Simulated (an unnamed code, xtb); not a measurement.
**Relative energy of two isomers of C4H8O2Si2**

Structure X is `C=CC#C[Si@H](O)O[SiH3]`, a singlet and structure Y is `[SiH3]O[SiH2]c1ccco1`, a singlet. Both are isolated molecules in the gas phase, relaxed with B3LYP/def2-SVP, each in the lowest conformer that the search found.

Estimate which is lower in electronic energy at CCSD(T)/def2-SVP + ΔMP2/def2-TZVPP, and by roughly how much.

The CCSD(T)/def2-SVP + ΔMP2/def2-TZVPP calculation puts structure X lower, by 0.515 eV.

How the difference moves with the method:

```json
{"level": "B3LYP/def2-SVP", "geometry": "B3LYP/def2-SVP", "E(Y) − E(X) (eV)": "+0.023", "departure from the last row (eV)": "−0.493", "job, with rough time for the two": "optimisation, 2.8 min"}
{"level": "HF/def2-SVP", "geometry": "B3LYP/def2-SVP", "E(Y) − E(X) (eV)": "+0.446", "departure from the last row (eV)": "−0.069", "job, with rough time for the two": "part of the CCSD(T) run"}
{"level": "MP2/def2-SVP", "geometry": "B3LYP/def2-SVP", "E(Y) − E(X) (eV)": "+0.135", "departure from the last row (eV)": "−0.381", "job, with rough time for the two": "part of the CCSD(T) run"}
{"level": "CCSD(T)/def2-SVP", "geometry": "B3LYP/def2-SVP", "E(Y) − E(X) (eV)": "+0.154", "departure from the last row (eV)": "−0.361", "job, with rough time for the two": "single point"}
{"level": "CCSD(T)/def2-SVP + ΔMP2/def2-TZVPP", "geometry": "B3LYP/def2-SVP", "E(Y) − E(X) (eV)": "+0.515", "departure from the last row (eV)": "", "job, with rough time for the two": "single point, 2.5 min"}
```

As drawn, Y has 3 C∷C, 2 C∷O, 1 Si–H in place of 1 C=C, 1 C–C, 1 C≡C, 1 O–Si, 1 O–H (∷ is an aromatic bond). Structure X has no ring, Y a 5-membered ring (with an aromatic ring).

The levels shown agree on the order. The largest departure from CCSD(T)/def2-SVP + ΔMP2/def2-TZVPP is that of B3LYP/def2-SVP, 0.493 eV. A small imaginary or near-zero mode remains, so no thermal terms are given. Levels run at GFN2-xTB geometries aren't shown. The last row adds to CCSD(T) the change of the MP2 difference between the two basis sets, here +0.361 eV, a large step that makes the value less sure.

The correlated steps freeze 16 core orbitals. Programs: unnamed code, xtb 6.7.1; the last row on 4 threads of Arm Neoverse V1 on a shared host.

Wall times with 16 atoms in the input: unnamed code (10 runs), 0.24 to 99 s each. They ran on 4 threads of Arm Neoverse V1. The machines were shared, and the unnamed code was a development build.
